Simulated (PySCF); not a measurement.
Ga(Cl)2(OH)(NH3) (Cl2GaH4NO), SMILES N.[Ga]([Cl])([Cl])[OH] (of its parts, which are bonded in the computed structure), neutral, multiplicity 1. The structure is a stationary point at B3LYP-D3(BJ)/def2-SVP. The structure was generated by enumeration; whether it is a known compound was not checked. The values are those of a single conformer.

These are B3LYP-D3(BJ)/def2-SVP run with PySCF 2.14.0 values and carry that method's errors.

Harmonic wavenumbers (cm⁻¹): 104, 117, 130, 148, 159, 181, 216, 373, 405, 414, 654, 655, 689, 808, 1191, 1609, 1613, 3448, 3573, 3582, 3868. Rotational constants (GHz): 2.282, 1.579, 1.301; symmetry number 1.

Q: Work out the zero-point energy and the ideal-gas rigid-rotor harmonic-oscillator thermochemistry at 298.15 K and 1 atm.

A: ZPE = ½ Σ hcν = ½ × 23934 cm⁻¹ = 143.16 kJ/mol. H − E(el) = 168.65 kJ/mol. Entropy in J/(mol K): translation 173.14, rotation 119.74, vibration 97.49, total 390.36. G − E(el) = 52.27 kJ/mol. Cp = 122.59 J/(mol K). Modes under 150 cm⁻¹ make the vibrational entropy uncertain.
